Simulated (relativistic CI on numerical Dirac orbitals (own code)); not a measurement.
## Rg25+: q coefficients and field-shift factors

Calculated at this level of theory: Dirac-Coulomb-Breit CI, orbitals from a KLI potential per configuration, derivatives by finite differences, unscaled Slater integrals, QED left out (own radial code, finite nucleus).

Configuration list (outside the closed core [Xe] 4f14 5d10 6s2): 5f⁶, 5f⁵7s, 5f⁴7s². The list is cut by size and lacks configurations that can hold low levels.

With x = (α/α₀)² − 1 an excitation energy changes as ω = ω₀ + qx; K = 2q/ω₀ is the relative enhancement. Terms are leading LS components, so labels can repeat. The field-shift factor is F = δν/δ⟨r²⟩ for the transition from the lowest level.

Lowest level 5f⁶ ⁵D0.

```
  Level  ω₀ (cm⁻¹)  q (cm⁻¹)  F (GHz/fm²)
5f⁶ ⁵D1    39150.0     47070         40.1
5f⁶ ⁷F2    62175.9     62600         54.8
5f⁶ ³H6    72043.9     45070         43.8
5f⁶ ⁷F3    74428.9     63470         57.3
5f⁶ ⁷F4    82784.1     64250         59.2
5f⁶ ⁵G5    85856.2     61040         57.4
5f⁶ ⁷F0    90712.2     90800         79.5
5f⁶ ³F2   103535.6     73990         69.3
5f⁶ ⁵G6   107827.6     92720         83.7
5f⁶ ⁷F3   110871.6     83570         77.4
5f⁶ ⁷F1   113255.2     98720         88.7
5f⁶ ⁷F4   118261.9     87650         81.5
5f⁶ ⁷F5   120789.8     90990         84.4
```

At this charge energies of transitions that change n are usually good to better than 1 %, and those within a shell (Δn = 0) to a few per cent. Terms inside the open d or f shell come out 10 to 20 % too wide with unscaled integrals.

Q: Which transition from the lowest level has the largest |K|?

A: 5f⁶ ⁵D1 at 39150.0 cm⁻¹, K = 2.4.
